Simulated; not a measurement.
Results of a calculation; reference values are marked as such.
The tin ion Sn10+, configuration [Kr] 4d4 (the NIST ground configuration). Level of theory: scalar-relativistic Kohn-Sham, BLYP, spin-polarised, spherical densities, point nucleus; open shells are filled with parallel spins first (spin-orbit coupling, left out, can overturn this in heavy ions) (a radial shooting solver on a logarithmic mesh with Libxc functionals).

Radial electron density D(r) = 4 pi r^2 rho(r):

```
   r/bohr * D(r) (the largest magnitude, 82.3, reaches the edge; | marks zero)
 0.002582 |    *
 0.002958 |     *
 0.003389 |       *
 0.003852 |         *
 0.004413 |           *
 0.005056 |             *
 0.005793 |                *
 0.006637 |                   *
 0.007604 |                       *
 0.008642 |                          *
 0.009901 |                              *
  0.01134 |                                 *
    0.013 |                                     *
  0.01489 |                                       *
  0.01706 |                                         *
  0.01954 |                                          *
  0.02221 |                                          *
  0.02545 |                                         *
  0.02916 |                                       *
   0.0334 |                                     *
  0.03827 |                                    *
  0.04384 |                                     *
  0.04983 |                                       *
  0.05709 |                                          *
  0.06541 |                                               *
  0.07494 |                                                    *
  0.08585 |                                                      *
  0.09836 |                                                     *
   0.1118 |                                                  *
   0.1281 |                                            *
   0.1467 |                                       *
   0.1681 |                                     *
   0.1926 |                                      *
   0.2207 |                                         *
   0.2508 |                                            *
   0.2873 |                                           *
   0.3292 |                                      *
   0.3771 |                             *
   0.4321 |                    *
    0.495 |              *
   0.5672 |            *
   0.6446 |            *
   0.7385 |            *
   0.8461 |           *
   0.9694 |        *
    1.111 |     *
    1.272 |  *
    1.446 | *
    1.657 |*
    1.898 *
    2.175 *
    2.491 *
    2.854 *
```

D(r) has 4 maxima, at r = 0.0203, 0.0894, 0.265, 0.721 bohr, and minima at 0.0398, 0.172, 0.590 bohr, inside which lie 1.99, 11.10, 29.19 electrons.

The calculation behind this took 0.3 s on one thread (processor not recorded).
